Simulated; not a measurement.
All-electron atom: Lr4+ in [Rn] 5f12 7p1 (not the ground configuration).

Calculated with a radial shooting solver on a logarithmic mesh with Libxc functionals: Dirac Kohn-Sham, PBE, spin-unpolarised, spherical densities, finite nucleus; open shells are shared between the two j in proportion to 2j + 1; Fermi nuclear charge, rms radius 5.95 fm (estimated from 0.836 A^(1/3) + 0.57 fm).

Energy parts (hartree):
total: -37722.1315
kinetic: 49647.4127
electron-nucleus: -100405.8469
Hartree: 13628.5905
exchange-correlation: -592.2878

Orbitals (lengths in bohr, moments of r in powers of bohr; <r^-3> diverges for s and p1/2):
orbital      occ.  eigenvalue (hartree)      <r^2>  <r^-3>
1s1/2           2             -5633.897  0.0001871       -
2s1/2           2             -1102.253   0.002700       -
2p1/2           2             -1069.263   0.001800       -
2p3/2           4             -818.2704   0.002953   53700
3s1/2           2             -289.3643    0.01760       -
3p1/2           2             -273.7645    0.01557       -
3p3/2           4             -214.2547    0.02157   14020
3d3/2           4             -189.7608    0.01594    2523
3d5/2           6             -178.6075    0.01750    1800
4s1/2           2             -79.83207    0.07984       -
4p1/2           2             -72.45726    0.07834       -
4p3/2           4             -56.08734     0.1035    3936
4d3/2           4             -44.49179     0.1000   681.3
4d5/2           6             -41.63929     0.1075   470.9
4f5/2           6             -26.36383    0.09566   123.9
4f7/2           8             -25.55741    0.09907   114.0
5s1/2           2             -20.22000     0.3211       -
5p1/2           2             -17.10275     0.3393       -
5p3/2           4             -12.74258     0.4479    1042
5d3/2           4              -8.17900     0.5303   157.1
5d5/2           6              -7.53606     0.5730   106.3
5f5/2     5.14286              -2.41494     0.9971   17.23
5f7/2     6.85714              -2.30764      1.050   15.47
6s1/2           2              -4.43834      1.466       -
6p1/2           2              -3.44254      1.745       -
6p3/2           4              -2.66469      2.422   176.9
6d3/2           0              -1.52517      4.104   17.21
6d5/2           0              -1.45587      4.464   11.45
7s1/2           0              -1.42450      7.199       -
7p1/2    0.333333              -1.16480      9.141       -
7p3/2    0.666667              -1.01578      11.73   36.49

The highest occupied level is 7p3/2 at -27.641 eV. The configuration is held as typed, so some empty levels lie below it. The density falls to 0.001 e/bohr^3 at r = 4.12 bohr. The electron density at the nucleus is 1.574e+07 e/bohr^3. Summed over all electrons, <r^2> = 51.46 bohr^2, which gives a Langevin (diamagnetic) susceptibility term of -40.8 x 10^-6 cm^3/mol.

Run time: the calculation behind this took 0.21 s of wall time on one thread (processor not recorded).
